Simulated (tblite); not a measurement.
Question: What does the GFN2-xTB structure of `N[Si@@H]1[C]=C(Cl)[Si@@H]1Cl` [radical] look like in three dimensions? (Doublet state.)

Answer: 
```xyz
11
C2H4Cl2NSi2 angstrom
N      1.8816   -0.9253   -0.7487
Si     1.0198    0.3888   -0.0452
C      0.0745    0.1736    1.5942
C     -1.2132    0.2625    1.3148
Cl    -2.5618    0.1619    2.3729
Si    -1.2377    0.5431   -0.6141
Cl    -2.1920   -0.9851   -1.5309
H      2.8487   -1.0735   -0.5090
H      1.4178   -1.8111   -0.8745
H      1.9554    1.5065   -0.0857
H     -1.9878    1.7612   -0.8998
```

Any rigid rotation of these coordinates is as good. Atoms count from 1 in this order. Si6 (silicon bonded to C, Cl, Si and H) has angles from 74.8° to 126.9°. N1 (nitrogen bonded to Si and 2 H) has angles 119.7°, 119.4° and 110.0°, sum 349.2°, 0.23 Å off the plane of its three neighbours. The C–Si distances run from 1.905 Å (Si2–C3, drawn single) to 1.949 Å (C4–Si6, drawn single), a spread of 0.044 Å. Si2 (silicon bonded to C, N, Si and H) has angles from 74.8° to 124.3°.

Bonds between heavy atoms (Å): N1–Si2 1.722, Si2–C3 1.905, C3=C4 1.321, C4–Cl5 1.717, C4–Si6 1.949, Si6–Cl7 2.022, Si2–Si6 2.333.

The geometry is computed with GFN2-xTB (gas phase). This method treats the open shell by occupation alone, without spin polarisation.

Point group: C1 (no symmetry element, even within 0.4 Å). Its GFN2-xTB frequencies are all real (lowest 65 cm⁻¹). Torsions: H–N1–Si2–C3 -90° and 51°. 2 starts were optimised and ended at 0.00 and 0.42 kcal/mol (GFN2-xTB); the lowest of these is shown.

One conformer stands for the species.

Wall time of the runs with 11 atoms in the input: GFN2-xTB harmonic vibrations run, 0.77 s; GFN2-xTB geometry optimisation, 0.95 s. They ran on one thread of Arm Neoverse N1. Each time covers all that its run computed. The hosts were shared with other jobs.
